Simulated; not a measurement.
Basis sets compared for trans-PdBr2(CNMe)2 (C₄H₆Br₂N₂Pd). Charge 0, multiplicity 1. Geometry B3LYP-D4/def2-SVP. The program on 4 threads of Arm Neoverse V1 on a shared host; times are rough, and most runs start from earlier orbitals.

```xyz
15

Br   -1.396    2.012    0.373
Br    1.397   -2.012   -0.373
C     0.226    0.507   -1.887
C     0.524    1.175   -4.357
C    -0.226   -0.506    1.887
C    -0.525   -1.175    4.356
N     0.360    0.807   -3.002
N    -0.359   -0.807    3.002
Pd    0.000    0.000    0.000
H     0.615    2.268   -4.437
H    -0.347    0.842   -4.940
H     1.431    0.703   -4.763
H     0.303   -0.766    4.955
H    -0.527   -2.272    4.447
H    -1.476   -0.776    4.737
```

In the def2 sets Pd takes a core potential; there is no spin–orbit coupling. No other spin state of charge 0 was run.

Binding counts from free atoms (Br doublet, C triplet, N quartet, Pd singlet, H doublet) in the same basis, without a counterpoise term.

```tsv
level	functions	energy (Eh)	HOMO (eV)	LUMO (eV)	binding per atom (eV)	wall time
PBE-D4/def2-SVP	209	-5539.9231	-4.90	-2.69	4.23	3.8 s
PBE0-D4/def2-SVP	209	-5540.0730	-6.25	-1.89	4.08	7.5 s
```

Problem. Estimate the rows for PBE-D4/def2-TZVP (with forces), PBE0-D4/def2-TZVP.

Solution. 
```json
{"level": "PBE-D4/def2-TZVP (with forces)", "functions": "358", "energy (Eh)": "-5540.8763", "HOMO (eV)": "-5.15", "LUMO (eV)": "-2.92", "binding per atom (eV)": "4.19", "wall time": "9.5 s"}
{"level": "PBE0-D4/def2-TZVP", "functions": "358", "energy (Eh)": "-5541.0212", "HOMO (eV)": "-6.46", "LUMO (eV)": "-2.08", "binding per atom (eV)": "4.04", "wall time": "21 s"}
```
